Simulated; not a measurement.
Reactions of ClF2In, SMILES `[F][In]([F])[Cl]`.

Calculated with an electronic-structure code (gas phase, PBE0-D4/def2-TZVP geometries, no zero-point term in ΔE). CBS: MP2 limit from def2 TZ/QZ plus the TZ coupled-cluster correction, frozen cores. This one scheme is used for every species. DFT in def2-TZVPP. def2 core potentials past Kr. For Ge, In, Se outer-core shells are correlated without core-valence functions, which leaves a few kJ/mol of doubt a bond. Scalar relativity is left out up to krypton. Each species was taken in one conformer, which may not be the lowest.

```json
{"reaction": "`[F][In]([F])[Cl]` + `CC(C)C` → `C[C](C)(C)[In]([F])[Cl]` + H–F", "ωB97M-V (kcal/mol)": "13.6", "CCSD/CBS(def2) (kcal/mol)": "11.2", "CCSD(T)/CBS(def2) (kcal/mol)": "9.8"}
{"reaction": "`[F][In]([F])[Cl]` + `[CH3][In]([Cl])[Cl]` → `[F][In]([Cl])[Cl]` + `[CH3][In]([F])[Cl]`", "ωB97M-V (kcal/mol)": "-1.9", "CCSD/CBS(def2) (kcal/mol)": "-1.9", "CCSD(T)/CBS(def2) (kcal/mol)": "-1.8"}
{"reaction": "`[F][In]([F])[Cl]` + `[GeH3][c]1ccccc1` → `[F][In]([Cl])[GeH3]` + `Fc1ccccc1`", "ωB97M-V (kcal/mol)": "1.9", "CCSD/CBS(def2) (kcal/mol)": "5.1", "CCSD(T)/CBS(def2) (kcal/mol)": "5.9"}
{"reaction": "`[F][In]([F])[Cl]` + `C#C` → `C#[C][In]([F])[Cl]` + H–F", "ωB97M-V (kcal/mol)": "4.0", "CCSD/CBS(def2) (kcal/mol)": "2.9", "CCSD(T)/CBS(def2) (kcal/mol)": "2.6"}
{"reaction": "`[F][In]([F])[Cl]` + CH₄ → `[CH3][In]([F])[F]` + HCl", "ωB97M-V (kcal/mol)": "23.8", "CCSD/CBS(def2) (kcal/mol)": "23.6", "CCSD(T)/CBS(def2) (kcal/mol)": "23.2"}
{"reaction": "`[F][In]([F])[Cl]` + `CC(C)(C)N` → `CC(C)(C)[NH][In]([F])[F]` + HCl", "ωB97M-V (kcal/mol)": "21.0", "CCSD/CBS(def2) (kcal/mol)": "19.5", "CCSD(T)/CBS(def2) (kcal/mol)": "18.2"}
{"reaction": "`[F][In]([F])[Cl]` + `C=CC(F)Cl` → `C=[CH][In]([F])[Cl]` + `FC(F)Cl`", "ωB97M-V (kcal/mol)": "15.5", "CCSD/CBS(def2) (kcal/mol)": "17.4", "CCSD(T)/CBS(def2) (kcal/mol)": "17.3"}
{"reaction": "`[F][In]([F])[Cl]` + `NB[SiH2]Cl` → `[F][InH][Cl]` + `NB(F)[SiH2]Cl`", "ωB97M-V (kcal/mol)": "-26.2", "CCSD/CBS(def2) (kcal/mol)": "-24.3", "CCSD(T)/CBS(def2) (kcal/mol)": "-23.8"}
{"reaction": "`[F][In]([F])[Cl]` + `C[SeH]` → `[F][In]([F])[SeH]` + `CCl`", "ωB97M-V (kcal/mol)": "1.6", "CCSD/CBS(def2) (kcal/mol)": "1.2", "CCSD(T)/CBS(def2) (kcal/mol)": "1.1"}
{"reaction": "`[F][In]([F])[Cl]` + `[CH3][GeH]([Cl])[SeH]` → `[F][In]([Cl])[SeH]` + `[CH3][GeH]([F])[Cl]`", "ωB97M-V (kcal/mol)": "-19.1", "CCSD/CBS(def2) (kcal/mol)": "-19.2", "CCSD(T)/CBS(def2) (kcal/mol)": "-18.6"}
```

Largest T1 diagnostic: 0.016, for `[F][In]([F])[Cl]`.

Wall-clock times of runs on species here (2 to 18 atoms): PBE0-D4/def2-TZVPP single point (29 runs), 0.15 to 8 s each on 2 to 4 threads, plus one NVIDIA H100 GPU for 3 of the runs; wB97M-V/def2-TZVPP single point (29 runs), 0.55 to 19 s each on 2 to 4 threads, plus one NVIDIA H100 GPU for 3 of the runs; PBE0-D4/def2-TZVP relaxation (29 runs), 0.65 to 34 s each on 2 to 4 threads, plus one NVIDIA H100 GPU for 3 of the runs; PBE0-D4/def2-TZVP vibrational analysis (27 runs), 1.2 s to 5.1 min each on 2 to 4 threads, plus one NVIDIA H100 GPU for 2 of the runs. They ran on various AMD EPYC, Arm Neoverse and Intel Xeon processors (where recorded). Some hosts and some GPUs were shared, and the program was a development build.
